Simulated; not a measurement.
Program: an electronic-structure code.

Input:

```yaml
crystal:
  periodic: [false, false, false]
  atoms:
    - { symbol: C, position_ang: [0.486637, -2.255676, -0.702934] }
    - { symbol: Si, position_ang: [1.745365, -0.868844, -0.630772] }
    - { symbol: Si, position_ang: [0.594946, 1.020099, -0.228538] }
    - { symbol: C, position_ang: [-0.86344, 0.650293, 0.958306] }
    - { symbol: F, position_ang: [-1.416544, -0.651091, 0.721266] }
    - { symbol: Al, position_ang: [-2.171347, 2.066673, 0.884647] }
    - { symbol: H, position_ang: [0.881002, -3.200485, -0.32017] }
    - { symbol: H, position_ang: [-0.376657, -1.947473, -0.092887] }
    - { symbol: H, position_ang: [0.135561, -2.42638, -1.724381] }
    - { symbol: H, position_ang: [2.677335, -1.113554, 0.440494] }
    - { symbol: H, position_ang: [2.509784, -0.794137, -1.85031] }
    - { symbol: H, position_ang: [1.396093, 2.052938, 0.378236] }
    - { symbol: H, position_ang: [0.074075, 1.579873, -1.451942] }
    - { symbol: H, position_ang: [-0.413277, 0.6316, 1.975702] }
    - { symbol: H, position_ang: [-1.752144, 3.416678, 1.370423] }
    - { symbol: H, position_ang: [-3.530286, 1.816886, 0.31716] }
basis:
  gaussian: { orbitals: STO-3G }
hamiltonian:
  xc: cam_b3lyp
md:
  timestep: 50.0
  n_steps: 25
  ensemble: nve_milne
  temperature: 700.0
  initial_velocities: maxwell_boltzmann
  seed: 978865
scf:
  lower_state_search: "off"
```

Launched with:

```bash
$ dft run input.yaml --threads 1 --pin off --max-ram 2048MiB --backend cpu --events-out ev --progress --plain --runs-dir out
```

Task: What happens when this is run, and what is wrong with the input?

Result: The time step is many times too long. The program accepted the input, but its numbers aren't properties of this system. The calculation hadn't finished when its time ran out.

```
md step     0: t =     0.00 fs  T =   700.0 K  F+E_penalty+E_count = -26975.28923164 eV  E_kin = 1.266748 eV  conserved = -26974.02248365 eV  (13 SCF iters)
md step     1: t =    50.00 fs  T = 160266191.0 K  F+E_penalty+E_count = -26850.99201077 eV  E_kin = 290024.107424 eV  conserved = 263173.11541278 eV  (90 SCF iters)
Error: SIGTERM received: run cancelled behind 197 evaluations of the mean field
```

The CAM-B3LYP/STO-3G dynamics run behind this (16 atoms in its input) was stopped at its time limit after 90 s of wall time on one thread of Arm Neoverse V2, with a peak memory of 0.16 GiB. The host was shared, so the time is rough. The program was a development build.
